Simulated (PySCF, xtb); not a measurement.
di-tert-butyl telluride (C₈H₁₈Te), SMILES C([Te]C(C)(C)C)(C)(C)C.

GFN2-xTB run with xtb at its own geometry gives an orbital gap of 4.29 eV and a dipole moment of 1.48 D.

Geometry: B3LYP-D3(BJ)/def2-SVP. The def2 effective core potentials stand for the cores of Te; spin–orbit coupling is left out.

### Question
What does PBE/def2-SVP (PySCF) give? (The exact figures need the calculation; the answer reports its results.)

### Answer
gap 3.47 eV (levels -4.37 and -0.91 eV), dipole 1.38 D.
